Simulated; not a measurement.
Results of a calculation; reference values are marked as such.
Cl4+, configuration [He] 2s2 2p5 3s2 3p1 3d1 (not the ground configuration).

Level of theory: scalar-relativistic Kohn-Sham, BP86, spin-polarised, spherical densities, point nucleus; open shells are filled with parallel spins first (a radial shooting solver on a logarithmic mesh with Libxc functionals).

Energy parts (eV):
part                      energy
total                 -12206.828
kinetic                12267.217
electron-nucleus      -28084.392
Hartree                 4302.491
exchange-correlation    -692.144

Orbitals (lengths in bohr, moments of r in powers of bohr; r(max) is where P^2 peaks):
| orbital | occ. | eigenvalue (eV) | r(max) |
|---|---|---|---|
| 1s up | 1 | -2864.536 | 0.05945 |
| 1s down | 1 | -2862.049 | 0.05943 |
| 2s up | 1 | -344.7015 | 0.3561 |
| 2s down | 1 | -340.1438 | 0.3568 |
| 2p up | 3 | -286.6302 | 0.2942 |
| 2p down | 2 | -281.4621 | 0.2953 |
| 3s up | 1 | -81.0718 | 1.149 |
| 3s down | 1 | -77.4428 | 1.154 |
| 3p up | 1 | -66.3854 | 1.191 |
| 3p down | 0 | -62.8532 | 1.199 |
| 3d up | 1 | -44.9959 | 1.191 |
| 3d down | 0 | -41.8530 | 1.207 |

The highest occupied level is 3d up at -44.996 eV. The configuration is held as typed, so some empty levels lie below it. The density falls to 0.001 e/bohr^3 at r = 2.90 bohr. Summed over all electrons, <r^2> = 9.808 bohr^2, which gives a Langevin (diamagnetic) susceptibility term of -7.77 x 10^-6 cm^3/mol. Spin moment in Bohr magnetons: 3.

Cost: the run behind this took 0.13 s (wall time) on one thread (processor not recorded).
